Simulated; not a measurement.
Spin polarisation of the 5f7 shell in neutral curium. Start: [Rn] 5f(up 3.5, down 3.5) 6d(up 0.5, down 0.5) 7s2; electrons of 5f are moved from spin down to spin up, other shells keep equal spins. All-electron calculation, scalar-relativistic Kohn-Sham, PBE, spin-polarised, spherical densities, point nucleus. Program: a radial shooting solver on a logarithmic mesh with Libxc functionals.

moment (Bohr magnetons)	E - E(0) (eV)	e(5f up) (eV)	e(5f down) (eV)	6d down minus up (eV)	7s down minus up (eV)	6p down minus up (eV)
0	0.000	-6.800	-6.800	0.000	0.000	0.000
1	-0.144	-7.078	-6.503	0.114	0.051	0.394
2	-0.575	-7.337	-6.187	0.228	0.103	0.789
3	-1.295	-7.578	-5.851	0.343	0.155	1.186
4	-2.302	-7.799	-5.496	0.458	0.208	1.585
5	-3.598	-8.000	-5.120	0.575	0.262	1.988
6	-5.184	-8.180	-4.721	0.692	0.318	2.395
7	-7.058	-8.336	-4.299	0.811	0.375	2.807

At moment 7 the spin-polarisation energy is -7.058 eV and the 5f exchange splitting 4.037 eV, that is 0.577 eV per Bohr magneton; E = -I m^2/4 would give I = 0.576 eV.

Run times: 8 timed runs behind this took 0.42 to 0.45 s of wall time each (median 0.43 s), on one thread (processor not recorded).
